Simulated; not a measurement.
Reactions of Cl2F2H2Si2 (`F[SiH](Cl)[SiH](F)Cl`).

Gas-phase electronic energies from the program, PBE0-D4/def2-TZVP geometries. CCSD(T)/CBS adds triple-zeta CCSD(T) − MP2 to the extrapolated MP2 energy (def2 sets, frozen cores). This one scheme is used for every species, atoms too. No spin–orbit coupling; open shells (•) take unrestricted orbitals. Spin–orbit coupling would lower the free atoms: a little for F. For Ge outer-core shells are correlated without core-valence functions, so the limit isn't a true one: a few kJ/mol of doubt a bond, and 10 to 20 or more in all where bonds break to atoms. Scalar relativity is left out up to krypton. One conformer a species, not always the lowest.

Order these by ΔE at CCSD(T)/CBS, lowest first. (Estimate.)
A. `F[Si@H](Cl)[Si@@H](F)Cl` + `F[CH2][GeH2][Cl]` → `F[SiH](Cl)[GeH2][Cl]` + `FC[SiH](F)Cl`
B. `F[Si@H](Cl)[Si@@H](F)Cl` + `C#CC[SiH3]` → `C#CC[SiH](F)Cl` + `F[SiH]([SiH3])Cl`
C. `F[Si@H](Cl)[Si@@H](F)Cl` → `F[SiH](F)[SiH](Cl)Cl`
D. `F[Si@H](Cl)[Si@@H](F)Cl` + `C[SiH2]N` → `C[SiH2][SiH](F)Cl` + `N[SiH](F)Cl`
E. `F[Si@H](Cl)[Si@@H](F)Cl` → F• + `F[SiH](Cl)[SiH]Cl`•
F. `F[Si@H](Cl)[Si@@H](F)Cl` + CH₃SH → `CS[SiH](F)Cl` + `F[SiH2]Cl`
G. `F[Si@H](Cl)[Si@@H](F)Cl` + `C#CC(C)F` → `C#C[SiH](F)Cl` + `C[C@H](F)[Si@H](F)Cl`

F (-21.0 kcal/mol), G (-16.0 kcal/mol), D (-10.6 kcal/mol), A (-8.4 kcal/mol), B (-6.1 kcal/mol), C (-1.3 kcal/mol), E (+152.3 kcal/mol).

Largest T1 diagnostic: 0.013, for `F[SiH](Cl)[SiH]Cl`•.

Wall times of runs on species here (5 to 11 atoms): PBE0-D4/def2-TZVP relaxation (18 runs), 2.7 to 86 s each; PBE0-D4/def2-TZVP vibrational analysis (12 runs), 7.5 s to 4.3 min each. They ran on 2 to 4 threads of various AMD EPYC, Arm Neoverse and Intel Xeon processors (where recorded). Some hosts were shared with other jobs. The program was a development build.
